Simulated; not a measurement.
Geometry optimisation, DFT PBE, scalar-relativistic, plane waves, PAW.

Input:

```yaml
crystal:
  lattice:
    - [7.53, 0.0, 0.0]
    - [-3.765, 6.521171, 0.0]
    - [0.0, 0.0, 12.0]
  atoms:
    - { symbol: B, position: [0.0, 0.0, 0.0833333] }
    - { symbol: "N", position: [0.2222222, 0.1111111, 0.0833333] }
    - { symbol: B, position: [0.0, 0.3333333, 0.0833333] }
    - { symbol: "N", position: [0.2222222, 0.4444444, 0.0833333] }
    - { symbol: B, position: [0.0, 0.6666667, 0.0833333] }
    - { symbol: "N", position: [0.2222222, 0.7777778, 0.0833333] }
    - { symbol: B, position: [0.3333333, 0.0, 0.0833333] }
    - { symbol: "N", position: [0.5555556, 0.1111111, 0.0833333] }
    - { symbol: B, position: [0.3333333, 0.3333333, 0.0833333] }
    - { symbol: "N", position: [0.5555556, 0.4444444, 0.0833333] }
    - { symbol: B, position: [0.3333333, 0.6666667, 0.0833333] }
    - { symbol: "N", position: [0.5555556, 0.7777778, 0.0833333] }
    - { symbol: B, position: [0.6666667, 0.0, 0.0833333] }
    - { symbol: "N", position: [0.8888889, 0.1111111, 0.0833333] }
    - { symbol: B, position: [0.6666667, 0.3333333, 0.0833333] }
    - { symbol: "N", position: [0.8888889, 0.4444444, 0.0833333] }
    - { symbol: B, position: [0.6666667, 0.6666667, 0.0833333] }
    - { symbol: "N", position: [0.8888889, 0.7777778, 0.0833333] }
    - { symbol: C, position: [0.7459149, 0.1556892, 0.19] }
    - { symbol: O, position: [0.7459149, 0.1556892, 0.2866667] }
basis:
  ecutwfc: 420.0
kpoints:
  mp_grid: { grid: [2, 2, 1] }
hamiltonian:
  xc: pbe
scf:
  occupations: { method: gaussian, width: 0.05 }
  lower_state_search: "off"
relax:
  f_tol: 0.03
  max_steps: 60
  adjacent_minimum: "off"
```

Command:

```bash
$ dft run input.yaml --threads 1 --pin off --max-ram 3072MiB --backend cpu --events-out ev --progress --plain --runs-dir out
```

Problem. Where does it end, and by what steps?

Solution. It converged. The force dipped under the threshold on the way, but the program's further checks kept it going. Limits of this set-up: slab without dipole correction, no dispersion correction for a molecule that may bind weakly. After 24 steps the energy has fallen by 6.068 eV; C19 moved furthest, 2.33 Å. The start is strongly strained (largest force component 9 eV/Å), so its close contacts needn't be bonds. Parted: B13–C19.

```json
{"step": "0", "energy less start (eV)": "0.0000", "largest force component (eV/Å)": "8.844", "accepted": "yes"}
{"step": "1", "energy less start (eV)": "-2.6987", "largest force component (eV/Å)": "6.934", "accepted": "yes"}
{"step": "2", "energy less start (eV)": "-4.1152", "largest force component (eV/Å)": "2.562", "accepted": "yes"}
{"step": "3", "energy less start (eV)": "-4.6432", "largest force component (eV/Å)": "1.399", "accepted": "yes"}
{"step": "4", "energy less start (eV)": "-4.9563", "largest force component (eV/Å)": "1.260", "accepted": "yes"}
{"step": "5", "energy less start (eV)": "-5.3299", "largest force component (eV/Å)": "1.263", "accepted": "yes"}
{"step": "6", "energy less start (eV)": "-5.6116", "largest force component (eV/Å)": "1.456", "accepted": "yes"}
{"step": "7", "energy less start (eV)": "-5.8358", "largest force component (eV/Å)": "0.557", "accepted": "yes"}
{"step": "8", "energy less start (eV)": "-5.9564", "largest force component (eV/Å)": "1.386", "accepted": "yes"}
{"step": "9", "energy less start (eV)": "-5.9411", "largest force component (eV/Å)": "2.910", "accepted": "no"}
{"step": "10", "energy less start (eV)": "-6.0004", "largest force component (eV/Å)": "0.485", "accepted": "yes"}
{"step": "11", "energy less start (eV)": "-6.0272", "largest force component (eV/Å)": "0.409", "accepted": "yes"}
{"step": "12", "energy less start (eV)": "-6.0478", "largest force component (eV/Å)": "0.240", "accepted": "yes"}
{"step": "13", "energy less start (eV)": "-6.0618", "largest force component (eV/Å)": "0.085", "accepted": "yes"}
{"step": "14", "energy less start (eV)": "-6.0654", "largest force component (eV/Å)": "0.028", "accepted": "yes"}
{"step": "15", "energy less start (eV)": "-6.0654", "largest force component (eV/Å)": "0.028", "accepted": "yes"}
{"step": "16", "energy less start (eV)": "-6.0616", "largest force component (eV/Å)": "0.918", "accepted": "no"}
{"step": "17", "energy less start (eV)": "-6.0665", "largest force component (eV/Å)": "0.237", "accepted": "yes"}
{"step": "18", "energy less start (eV)": "-6.0665", "largest force component (eV/Å)": "0.388", "accepted": "no"}
{"step": "19", "energy less start (eV)": "-6.0672", "largest force component (eV/Å)": "0.064", "accepted": "yes"}
{"step": "20", "energy less start (eV)": "-6.0675", "largest force component (eV/Å)": "0.005", "accepted": "yes"}
{"step": "21", "energy less start (eV)": "-6.0655", "largest force component (eV/Å)": "0.604", "accepted": "no"}
{"step": "22", "energy less start (eV)": "-6.0676", "largest force component (eV/Å)": "0.124", "accepted": "yes"}
{"step": "23", "energy less start (eV)": "-6.0677", "largest force component (eV/Å)": "0.025", "accepted": "yes"}
{"step": "24", "energy less start (eV)": "-6.0677", "largest force component (eV/Å)": "0.025", "accepted": "yes"}
```

```xyz
20
Lattice="7.5300 0.0000 0.0000 -3.7650 6.5212 0.0000 0.0000 0.0000 12.0000" Properties=species:S:1:pos:R:3
B -0.004 0.030 0.788
N 1.251 0.755 0.788
B -1.259 2.205 0.787
N -0.004 2.929 0.786
B -2.514 4.378 0.788
N -1.259 5.103 0.787
B 2.506 0.030 0.788
N 3.761 0.755 0.788
B 1.251 2.205 0.787
N 2.506 2.929 0.786
B -0.004 4.378 0.785
N 1.251 5.103 0.781
B 5.016 0.030 0.787
N 6.271 0.755 0.788
B 3.761 2.205 0.787
N 5.016 2.929 0.788
B 2.506 4.378 0.785
N 3.761 5.103 0.787
C 5.035 0.254 4.486
O 5.095 1.224 5.073
```

Time of the run: 2.5 min on 1 thread of Arm Neoverse V2 (shared host), peak memory 0.69 GiB.
